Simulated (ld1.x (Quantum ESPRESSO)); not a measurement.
What the settings do to the TM potential of protactinium (Pa)

Base potential:

| Item | Value |
| --- | --- |
| Element | Pa |
| Generator | ld1.x (Quantum ESPRESSO) 7.5 |
| Type | norm-conserving Troullier–Martins (Kleinman–Bylander form) |
| Functional | LDA (PZ) |
| Relativity | scalar-relativistic |
| Frozen core | [Xe] 4f14 5d10 |
| Valence charge | 13 |
| Reference configuration | 5f2 6s2 6p6 6d1 7s2 7p0 |
| Partial waves | 6s (bound): rc 2.25 bohr; 6d (bound): rc 3.10 bohr; 5f (bound): rc 1.50 bohr; 6p (bound): rc 2.35 bohr |
| Local potential | the p channel |
| Core correction | none |

Occupied shells without a wave of their own: 7s. They enter only through the test configuration that unscreens the potential.

All-electron outer shells of the reference configuration (LDA (PZ), scalar-relativistic, ld1.x):

| shell | level (eV) | outermost node (bohr) | outermost maximum (bohr) |
| --- | --- | --- | --- |
| 5p | -196.88 | 0.41 | 0.71 |
| 5d | -93.14 | 0.43 | 0.82 |
| 6s | -45.90 | 0.80 | 1.39 |
| 6p | -22.53 | 0.91 | 1.65 |
| 7s | -4.33 | 1.79 | 3.54 |
| 6d | -2.51 | 1.10 | 2.49 |
| 5f | -2.50 | 0.45 | 1.11 |
| 7p | -1.24 | 2.27 | 5.02 |

Cutoffs, loose and tight: the cutoffs (Ry, on a coarse ladder) from which the occupation-weighted sum of valence levels, in a spherical-Bessel basis at the reference potential, stays within 10 and 1 mRy of its value at 400 Ry. They do not see the model core or the augmentation charge, which bear on the density cutoff. Test errors are all-electron minus pseudo excitation energies from the reference, over the configurations 5f2 6s2 6p6 6d1 7s1 7p0; 5f2 6s2 6p6 6d1 7s0 7p0; 5f2 6s2 6p6 6d0 7s0 7p0; 5f2 6s2 6p6 6d1 7s1 7p1; 5f3 6s2 6p6 6d1 7s0 7p0; 5f2 6s2 6p5 6d1 7s2 7p0; 5f2 6s2 6p6 6d2 7s0 7p0 (two spin-polarised tests are not counted in the largest error). A dash means not determined; rows that change the core or the reference have their own tests. The largest error is taken over the tests solved by every variant that gives reliable tests at all: 5f2 6s2 6p5 6d1 7s2 7p0; 5f2 6s2 6p6 6d0 7s0 7p0; 5f2 6s2 6p6 6d1 7s0 7p0; 5f2 6s2 6p6 6d1 7s1 7p0; 5f2 6s2 6p6 6d2 7s0 7p0; 5f3 6s2 6p6 6d1 7s0 7p0.

```csv
change,outcome,"cutoff, loose","cutoff, tight",bound ghosts,largest test error (meV)
base,"generated, misses its reference levels by 0.74 eV",90 Ry,110 Ry,none,-3255
wave 6s (bound): rc 2.25 bohr becomes 6s (bound): rc 1.74 bohr,"generated, misses its reference levels by 0.52 eV",100 Ry,110 Ry,none,-2365
wave 6s (bound): rc 2.25 bohr becomes 6s (bound): rc 1.90 bohr,"generated, misses its reference levels by 0.57 eV",100 Ry,110 Ry,none,-2548
wave 6s (bound): rc 2.25 bohr becomes 6s (bound): rc 2.22 bohr,"generated, misses its reference levels by 0.71 eV",90 Ry,110 Ry,none,-3125
wave 6s (bound): rc 2.25 bohr becomes 6s (bound): rc 2.48 bohr,"generated, misses its reference levels by 0.90 eV",90 Ry,110 Ry,none,-3904
wave 6s (bound): rc 2.25 bohr becomes 6s (bound): rc 2.66 bohr,"generated, misses its reference levels by 1.05 eV",90 Ry,110 Ry,none,-4549
wave 6s (bound): rc 2.25 bohr becomes 6s (bound): rc 2.86 bohr,"generated, misses its reference levels by 1.17 eV",90 Ry,110 Ry,none,-5060
wave 6s (bound): rc 2.25 bohr becomes 6s (bound): rc 3.14 bohr,failed: run_pseudo: Errors in PS-KS equation,–,–,–,–
```

Question: What comes out with this change to the base: wave 6s (bound): rc 2.25 bohr becomes 6s (bound): rc 3.32 bohr?

Answer: outcome: failed: the pseudo-atom did not reach self-consistency.

Question: What comes out with this change to the base: wave 6s (bound): rc 2.25 bohr becomes 6s (bound): rc 1.52 bohr?

Answer: outcome: generated, misses its reference levels by 0.49 eV; cutoff, loose: 100 Ry; cutoff, tight: 110 Ry; bound ghosts: none; largest test error (meV): -2228.

Reading the sweep of the s radius (base included, trends over the rows without a ghost): The loose cutoff stays near 90 Ry. The generation fails at 3.14, 3.32 bohr.

Timing: 10 timed runs behind this (2 unconverged or failed) lasted 1.2 to 4.2 s of wall time each (median 2.8 s), on one thread (processor not recorded).
